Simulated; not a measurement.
Reactions of `CC#CC=O`.

Computed with an electronic-structure code on PBE0-D4/def2-TZVP structures; ΔE is electronic, products minus reactants. CCSD(T)/CBS adds triple-zeta CCSD(T) − MP2 to the extrapolated MP2 energy (def2 sets, frozen cores). This one scheme is used for every species. Functionals use def2-TZVPP. B3LYP here is the variant with VWN-RPA as its local correlation; programs differ in this. Elements past krypton have def2 core potentials. For As, W outer-core shells are correlated without core-valence functions, which leaves a few kJ/mol of doubt a bond. Scalar relativity is left out up to krypton. One conformer a species, not always the lowest.

```
                                                                          reaction  B3LYP-D4 (eV)  CCSD(T)/CBS(def2) (eV)
                                                 `CC#CC=O` + H₂O → `CC#CO` + `C=O`           1.05                    1.12
                          `CC#CC=O` + `[SiH3]N[AsH2]` → `C[AsH]N[SiH3]` + `C#CC=O`           0.13                    0.03
                                             `CC#CC=O` + CH₃NH₂ → `CC#CNC` + `C=O`           0.51                    0.54
                  `CC#CC=O` + `[AlH2][NH][SiH3]` → `O=C[N]([AlH2])[SiH3]` + `C#CC`          -0.34                   -0.39
                             `CC#CC=O` + `C1N[SiH2]O1` → `O=CN1CO[SiH2]1` + `C#CC`          -0.61                   -0.59
`CC#CC=O` + `C[N](C)[W]([OH])(=[S])=[S]` → `C[O][W](=[S])(=[S])[N](C)C` + `C#CC=O`           0.72                    0.73
```

Largest T1 diagnostic: 0.021, for `C[N](C)[W]([OH])(=[S])=[S]`.

Wall-clock times of runs on species here (3 to 17 atoms): PBE0-D4/def2-TZVPP single point (16 runs), 0.2 to 8 s each on 2 to 4 threads, plus one NVIDIA H100 GPU for 2 of the runs; PBE0-D4/def2-TZVP vibrational analysis (12 runs), 0.8 s to 3.5 min each on 2 to 4 threads, plus one NVIDIA H100 GPU for one of the runs. They ran on various AMD EPYC, Arm Neoverse and Intel Xeon processors (where recorded). Some hosts and some GPUs were shared with other jobs. The program was a development build.
